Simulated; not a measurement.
C2H3AlFN (`N=[C]1[AlH][CH]1F`) at its PBE0-D4/def2-TZVP geometry, where that method's forces vanish. Total charge 0; spin multiplicity 1.

| atom | x (Å) | y (Å) | z (Å) |
| --- | --- | --- | --- |
| N1 | -0.550 | -1.781 | 0.279 |
| C2 | 0.130 | -0.751 | 0.016 |
| Al3 | 1.084 | 0.675 | 0.909 |
| C4 | -0.158 | 0.568 | -0.617 |
| F5 | -1.422 | 0.909 | -1.017 |
| H6 | -1.469 | -1.754 | -0.178 |
| H7 | 1.835 | 1.448 | 2.065 |
| H8 | 0.550 | 0.687 | -1.457 |

**Question.** For each bond, give half the difference of the two atoms' forces along it (eV/Å; positive pushes the atoms apart) under PBE-D4, r2SCAN-D4, B3LYP-D4, ωB97M-V in def2-TZVPP. (Estimate.)

**Answer.** The program gave:
```
  bond  length (Å)  PBE-D4  r2SCAN-D4  B3LYP-D4  ωB97M-V
 N1–C2       1.263    0.55       0.29      0.06     0.05
 N1–H6       1.026    0.20      -0.02     -0.05    -0.08
C2–Al3       1.934   -0.02      -0.04      0.07     0.02
 C2–C4       1.491   -0.21      -0.14      0.05     0.16
Al3–C4       1.970    0.02      -0.08     -0.01    -0.05
Al3–H7       1.581   -0.03      -0.03     -0.15    -0.18
 C4–F5       1.368    0.47       0.34      0.39     0.28
 C4–H8       1.105    0.10      -0.03     -0.20    -0.18
```

B3LYP here is the variant with VWN-RPA as its local correlation; programs differ in this.

Wall-clock times of runs on this molecule (8 atoms): PBE0-D4/def2-TZVPP single point, 3.4 s; PBE-D4/def2-TZVPP single point, 3.9 s; B3LYP-D4/def2-TZVPP single point, 5.5 s; B97M-V/def2-TZVPP single point, 8 s; PBE0-D4/def2-TZVP relaxation, 63 s; PBE0-D4/def2-TZVP vibrational analysis, 2.7 min. They ran on 2 threads of Intel Xeon Platinum 8375C. The hosts were shared with other jobs. The program was a development build.
